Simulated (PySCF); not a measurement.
Computed with PBE-D3(BJ)/def2-TZVP // B3LYP-D3(BJ)/def2-SVP in PySCF 2.14.0. All species are isolated molecules in the gas phase. One relaxed conformer stands for a flexible species; it need not be the lowest. Excitations are Tamm–Dancoff values on a coarser integration grid. The basis has no diffuse functions, so Rydberg states are missing or too high.

Reference species (SMILES): `C1CC(B)(B)CCC1` (neutral, multiplicity 1).

* **T1 excitation (TDA)**: 2.99 eV
* **HOMO–LUMO gap**: 3.30 eV
* **HOMO**: -6.74 eV
* **S1–T1 gap (TDA)**: 0.67 eV

Changed species: `B[C@@H]1CCC[C@H](B)C1`.

### Question
What does the change do to the T1 excitation (TDA), HOMO–LUMO gap, HOMO and S1–T1 gap (TDA)?

### Answer
the T1 excitation (TDA) increases by 1.01 eV, to 4.00 eV; the HOMO–LUMO gap goes up by 0.90 eV, to 4.20 eV; the HOMO rises by 0.12 eV, to -6.62 eV; the S1–T1 gap (TDA) falls by 0.40 eV, to 0.27 eV.
